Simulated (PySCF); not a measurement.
Two species compared at the same levels of theory.

First species: C4H13NO2Si2.
Structure used (GFN2-xTB), in Å, numbered top down from 1:
```xyz
22
C4H13NO2Si2 angstrom
C      2.574    0.870   -1.180
C      2.137    0.372    0.207
C      2.696   -1.009    0.409
O      2.023   -1.988    0.545
O      0.768    0.415    0.341
Si    -0.294   -0.823    0.378
N     -1.798    0.046    0.372
C     -1.911    1.281   -0.376
Si    -3.268   -0.773    0.755
H      2.188    1.874   -1.335
H      3.658    0.886   -1.258
H      2.162    0.217   -1.945
H      2.580    1.027    0.976
H      3.800   -1.055    0.400
H     -0.197   -1.661   -0.822
H     -0.281   -1.542    1.644
H     -2.149    1.099   -1.429
H     -0.974    1.828   -0.323
H     -2.704    1.901    0.045
H     -3.840   -1.470   -0.408
H     -2.968   -1.735    1.806
H     -4.213    0.257    1.197
```

Second species: C4H13NO2Si2.
InChI=1S/C4H13NO2Si2/c1-8-7-9(6)4-2-3-5-4/h4-6,9H,2-3,8H2,1H3/t4-,9+/m0/s1

Levels: PBE0/pcSseg-1 for dipole moment, HOMO energy, LUMO energy and HOMO–LUMO gap; GFN2-xTB for rotational constant A and rotational constant C. Geometries: GFN2-xTB. Each structure is a single optimised conformer of the isolated species, non-relativistic unless stated. Electronic properties by PySCF.

Dipoles, sizes and rotational constants follow the conformer. The torsions of the flexible species, by atom-mapped SMILES:
- `[CH3:1][C@H:2]([CH:3]=[O:4])[O:5][SiH2:6][N:7]([CH3:8])[SiH3:9]`: C1–C2–C3–O4 -117°, C1–C2–O5–Si6 108°, C2–O5–Si6–N7 -173°, O5–Si6–N7–C8 35°
- `[CH3:1][SiH2:2][O:3][Si@@H:4]([OH:5])[C@H:6]1[CH2:7][CH2:8][NH:9]1`: C1–Si2–O3–Si4 -34°, Si2–O3–Si4–O5 75°, O3–Si4–C6–C7 73°, H–O5–Si4–O3 60°

(1) Which has the higher rotational constant A?

(2) Which has the higher HOMO–LUMO gap?

(3) Which of the two has the higher dipole moment, and by how much?

(4) Which of the two has the higher LUMO energy, and by how much?

(5) Which has the higher HOMO energy?

(6) Which of the two has the higher rotational constant C, and by how much?

Answers

(1) The first: 2.460 GHz against 2.447 GHz, a difference of 0.013 GHz.

(2) The second: 6.83 eV against 5.19 eV, a difference of 1.64 eV.

(3) The first: 4.05 D against 1.43 D, a difference of 2.62 D.

(4) The second: 0.77 eV against -1.30 eV, a difference of 2.07 eV.

(5) The second: -6.06 eV against -6.49 eV, a difference of 0.43 eV.

(6) The first: 0.519 GHz against 0.499 GHz, a difference of 0.020 GHz.

On the first: The dipole equals about 13.5 × 10⁻³⁰ C·m (1 D = 3.33564 × 10⁻³⁰ C·m).

On the second: A dipole of 1.43 D is allowed in C1, and pure rotational transitions are dipole-allowed. The dipole matches unit charges of opposite sign 0.30 Å apart (1 e·Å = 4.8032 D).

Timing: of two timed runs behind this (PBE0/pcSseg-1 NMR shielding; inputs of 22 atoms), the shorter needed 94 s of wall time and the longer 95 s, on one thread of Arm Neoverse N1 or Intel Xeon at 2.7 GHz. The hosts were shared, so the times are rough.
